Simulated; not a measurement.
A nudged elastic band was laid between two geometries of FGeH3 + FH (7 atoms, charge 0, multiplicity 1).

The calculation used an electronic-structure code, RKS PBE-D4/def2-SVP.

```json
{
  "movable images": "7",
  "climbing image": "yes",
  "spring": "5.0 eV/Å²",
  "optimiser": "quadratic models (default)",
  "start path": "through a guess of the saddle point",
  "force threshold": "0.05 eV/Å",
  "iteration limit": "60",
  "end points": "relaxed"
}
```

Image 0:

```xyz
7
Properties=species:S:1:pos:R:3
Ge 0.315 -0.188 0.064
H 0.682 -0.439 1.540
H 1.533 0.265 -0.779
F -0.750 1.263 0.040
H -0.478 -1.324 -0.611
F -2.290 -0.102 1.466
H -1.959 0.640 0.970
```

Image 8:

```xyz
7
Properties=species:S:1:pos:R:3
Ge -0.404 -0.126 -0.714
H -0.035 0.275 3.338
H 1.031 -0.027 -0.153
F -0.825 1.425 -1.401
H -0.743 -1.217 -1.753
F -1.493 -0.336 0.644
H -0.480 0.122 2.728
```

(1) Which bonds break or form, and what moves?

(2) What energy profile does the band end with?

(3) What is the geometry of the highest image?

Results:

(1) Bonds broken: Ge1–H2, F6–H7. Bonds formed: Ge1–F6, H2–H7. FGeH3 + FH becomes F2GeH2 + H2.

(2) The forces met the threshold. The highest image is number 4 of 0 to 8, 32.4 kcal/mol above the first end and 37.9 kcal/mol above the last; the last end lies 5.5 kcal/mol below the first. Neighbouring images differ by up to 1.5 eV, so the band resolves the path poorly. A vibrational analysis at the climbing image gives one clearly imaginary mode, 789i cm⁻¹: a first-order saddle point. The orbitals stay closed-shell, which can raise the energy where a bond breaks towards radicals; this wasn't checked here.

```
image  path coordinate (Å)  energy (kcal/mol)  Ge1–H2 (Å)  F6–H7 (Å)  Ge1–F6 (Å)
    0                 0.00                0.0        1.54       0.95        2.96
    1                 0.88                3.6        1.54       0.94        3.11
    2                 1.75                9.2        1.56       0.94        3.13
    3                 2.63               16.3        1.59       0.95        2.76
    4                 3.51               32.4        1.81       1.12        2.08
    5                 4.59               -1.5        2.58       1.96        1.77
    6                 5.66               -5.2        3.56       2.45        1.75
    7                 6.74               -5.4        3.99       2.38        1.75
    8                 7.82               -5.5        4.09       2.36        1.75
```

(3) 
```xyz
7
Properties=species:S:1:pos:R:3
Ge -0.188 0.014 -0.078
H -0.033 -0.823 1.520
H 1.249 0.570 0.028
F -0.967 1.250 -1.071
H -0.556 -1.290 -0.816
F -1.577 0.592 1.359
H -0.877 -0.197 1.749
```

The run took 4.2 min on 1 thread of Arm Neoverse V2, with other jobs on the host, peak memory 0.14 GiB.
